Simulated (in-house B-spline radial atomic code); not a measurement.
Checks on a self-consistent run for Md³⁺, [Rn] (5f5/2)6 (5f7/2)5 (7d5/2)1. Computed with a B-spline radial code for spherical atoms: Dirac-Hartree-Fock, average of the jj configuration, Fermi nucleus of rms radius 5.89206 fm.

| orbital | q | ε (Eh) | <1/r> | <r²> | small-component weight |
| --- | --- | --- | --- | --- | --- |
| 1s1/2 | 2 | -5391.66503 | 146.357 | 0.000198892 | 0.15893 |
| 2s1/2 | 2 | -1053.51767 | 37.8733 | 0.00288003 | 0.038221 |
| 2p1/2 | 2 | -1018.60085 | 37.8885 | 0.00193995 | 0.038462 |
| 2p3/2 | 4 | -792.07734 | 25.4028 | 0.00309207 | 0.031131 |
| 3s1/2 | 2 | -278.22100 | 13.6083 | 0.0187131 | 0.013303 |
| 3p1/2 | 2 | -262.20764 | 13.5223 | 0.0166519 | 0.01328 |
| 3p3/2 | 4 | -208.27688 | 10.2165 | 0.0226367 | 0.011136 |
| 3d3/2 | 4 | -183.62364 | 10.0981 | 0.0168293 | 0.01099 |
| 3d5/2 | 6 | -173.39213 | 9.50223 | 0.0183909 | 0.010486 |
| 4s1/2 | 2 | -77.52671 | 5.82234 | 0.0851584 | 0.0049784 |
| 4p1/2 | 2 | -70.03809 | 5.71532 | 0.083977 | 0.0048826 |
| 4p3/2 | 4 | -55.16449 | 4.6144 | 0.108666 | 0.0041078 |
| 4d3/2 | 4 | -43.41705 | 4.43464 | 0.105688 | 0.0038741 |
| 4d5/2 | 6 | -40.77091 | 4.22449 | 0.113192 | 0.003686 |
| 4f5/2 | 6 | -25.30848 | 3.9792 | 0.101796 | 0.0033224 |
| 4f7/2 | 8 | -24.54826 | 3.89706 | 0.105505 | 0.0032389 |
| 5s1/2 | 2 | -19.72752 | 2.61623 | 0.350915 | 0.001693 |
| 5p1/2 | 2 | -16.56871 | 2.50308 | 0.374334 | 0.001589 |
| 5p3/2 | 4 | -12.67010 | 2.09481 | 0.481071 | 0.0013055 |
| 5d3/2 | 4 | -8.01161 | 1.87144 | 0.582335 | 0.0010797 |
| 5d5/2 | 6 | -7.30084 | 1.79089 | 0.624377 | 0.0010152 |
| 5f5/2 | 6 | -2.09745 | 1.33848 | 1.13036 | 0.00060272 |
| 5f7/2 | 5 | -1.97131 | 1.30058 | 1.20317 | 0.00057465 |
| 6s1/2 | 2 | -4.18517 | 1.10812 | 1.66234 | 0.00042826 |
| 6p1/2 | 2 | -3.11661 | 1.01299 | 1.96311 | 0.00036827 |
| 6p3/2 | 4 | -2.38021 | 0.831864 | 2.69247 | 0.00026286 |
| 7d5/2 | 1 | -0.52751 | 0.250347 | 29.256 | 3.1519e-05 |

Electron-electron repulsion V_ee = 12477.3736 hartree.

**Question.** What total energy follows from the eigenvalues?

**Answer.** The eigenvalues count the repulsion twice, so E = Σqε - V_ee = -23313.224 - 12477.374 = -35790.598 hartree; the run printed -35790.598.

**Question.** Does the Dirac virial theorem hold?

**Answer.** For a point nucleus E = -2c²Σq·w, with w the small-component weight. Here Σq·w = 0.95131 and c = 137.0360, so the ratio E/(-2c²Σq·w) is 1.001725; the finite nucleus accounts for the departure from 1.

**Question.** What diamagnetic shielding (Lamb formula) and susceptibility (Langevin formula) do the radii give?

**Answer.** σ = (α²/3)Σq<1/r> = 937.254/(3·137.036²) = 16637 ppm, and χ = -0.79199×10⁻⁶·Σq<r²> = -57.99×10⁻⁶ cm³/mol with Σq<r²> = 73.216 bohr². Both are non-relativistic formulas without the paramagnetism of open shells; for so heavy an element the full relativistic shielding is larger by tens of per cent and can be twice as large.

Cost: the calculation behind this needed 1.2 s (wall time) on one thread (processor not recorded).
